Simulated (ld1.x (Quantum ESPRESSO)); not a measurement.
**PBE ultrasoft dataset for Lu, scalar-relativistic all-electron reference.**

ld1.x (Quantum ESPRESSO) 7.5 input, shortened:

```
&input
   title='Lu', zed=71., rel=1, dft='PBE', iswitch=3,
   config='[Xe] 4f14 5d1 6s0.5 6p0'
 /
 &inputp
   pseudotype=3, tm=.true., lloc=-1, rcloc=1.75,
   nlcc=.false.,
   which_augfun='PSQ', rmatch_augfun_nc=.true.
 /
6
5S  1  0   2.00   0.00  1.50  1.85  0.0
6S  2  0   0.50   0.00  1.50  1.85  0.0
5P  2  1   6.00   0.00  2.25  2.60  0.0
6P  3  1   0.00   0.00  2.25  2.60  0.0
5D  3  2   1.00   0.00  2.50  3.10  0.0
5D  3  2   0.00  -0.15  2.50  3.10  0.0
 &test
   configts(1)='5s2 5p6 5d1 6s0.5 6p0'
 /
```

All-electron outer shells of the reference configuration (PBE, scalar-relativistic, ld1.x):

```csv
shell,level (eV),outermost node (bohr),outermost maximum (bohr)
5s,-71.63,0.57,1.04
5p,-42.22,0.61,1.19
4f,-20.18,–,0.47
6s,-13.25,1.41,2.86
5d,-11.34,0.68,1.75
6p,-8.63,1.70,3.67
```

What the tests gave:

| Property | Result |
| --- | --- |
| Configuration tests | test run stopped at test 1 of 7 (negative rho) |
| Lowest eigenvalue of the overlap operator | -0.93 (d channel); it is negative, so in a basis up to 400 Ry S is not positive definite and the file is unfit for use |
| Density cutoff estimated by the generator | 162 Ry |

The ghost test of this file was not conclusive. Its overlap operator is not positive definite in a basis up to 400 Ry (lowest eigenvalue p -0.49, d -0.93), so the file is unfit for use: the generalised eigenproblem breaks down once the basis is large enough, and its test numbers describe a broken file.

Generation and tests took about 2 s on one core of a shared server CPU.
